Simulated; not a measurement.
Values are calculated unless marked as measured or tabulated.
Ionisation of the fermium ion Fm+, [Rn] 5f12 7s1, to Fm2+, [Rn] 5f12, under several functionals. Dirac Kohn-Sham, spin-unpolarised, spherical densities, finite nucleus; open shells are shared between the two j in proportion to 2j + 1; a radial shooting solver on a logarithmic mesh with Libxc functionals.

functional                                      E(Fm+) (hartree)  Exc (hartree)  IE (eV)  -e(HOMO) (eV)  <r> HOMO (bohr)  IE error (eV)
LDA (Slater exchange, Perdew-Wang correlation)       -34864.0315      -543.7261   12.883          9.876            3.457         +0.483
RPBE                                                 -34881.8022      -561.6571   12.535          9.403            3.536         +0.135
PBE                                                  -34880.9084      -560.7510   12.617          9.562            3.502         +0.217
SOGGA                                                -34871.9705      -551.7368   12.429          9.420            3.495         +0.029
OLYP                                                 -34891.6706      -571.8226   12.432          9.162            3.571         +0.032
HCTH/407                                             -34897.8301      -578.1920   12.738          9.523            3.572         +0.338
exchange-only LDA                                    -34853.2394      -532.8285   11.940          8.931            3.528         -0.460
XLYP                                                 -34883.9355      -563.7847   12.838          9.667            3.502         +0.438

NIST Atomic Spectra Database: 12.4 eV (semi-empirical). Closest: SOGGA. The Delta-SCF values span 0.94 eV, the total energies 44.59 hartree. The highest occupied level is 7s1/2. Spin polarisation and multiplet splitting are left out, so open shells lie too high by an amount that depends on their filling. Sharing an open shell by 2j + 1 raises it above the true ground level by a part of the spin-orbit splitting, which enters the differences from NIST.

Beside tabulated values, note that spin-unpolarised runs miss the spin-polarisation part of the exchange energy of open shells.

Time and hardware: 16 timed runs behind this took 0.18 to 0.2 s of wall time each (median 0.19 s), on one thread (processor not recorded).
